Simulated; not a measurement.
Reactions of `CC(=O)O[SiH2]F`.

Gas-phase electronic energies from the program, PBE0-D4/def2-TZVP geometries. CBS: MP2 limit from def2 TZ/QZ plus the TZ coupled-cluster correction, frozen cores. This one scheme is used for every species. For Se outer-core shells are correlated without core-valence functions, which leaves a few kJ/mol of doubt a bond. Scalar relativity is left out up to krypton. Each species was taken in one conformer, which may not be the lowest.

Problem. Order these by ΔE at CCSD(T)/CBS, lowest first. (An estimate is asked.)
A. `CC(=O)O[SiH2]F` + `OCS` → `OC(S)[SiH2]F` + `CC(=O)O`
B. `CC(=O)O[SiH2]F` + H–F → `F[SiH2]F` + `CC(=O)O`
C. `CC(=O)O[SiH2]F` + `OBF` → `CC(=O)OBF` + `O[SiH2]F`
D. `CC(=O)O[SiH2]F` + H₂Se → `F[SiH2][SeH]` + `CC(=O)O`
E. `CC(=O)O[SiH2]F` + `[SiH3]P` → `F[SiH2]P[SiH3]` + `CC(=O)O`
F. `CC(=O)O[SiH2]F` + `BNC=C` → `BN(C)C=C` + `O=CO[SiH2]F`

Solution. B (-0.53 eV), C (+0.24 eV), D (+0.32 eV), F (+0.56 eV), E (+0.75 eV), A (+0.99 eV).

Largest T1 diagnostic: 0.015, for `O=CO[SiH2]F`.

Wall-clock times of runs on species here: PBE0-D4/def2-TZVP vibrational analysis (15 runs), 1.2 s to 4.9 min each. They ran on 2 to 4 threads of various AMD EPYC, Arm Neoverse and Intel Xeon processors (where recorded). Some shared hosts; development build.
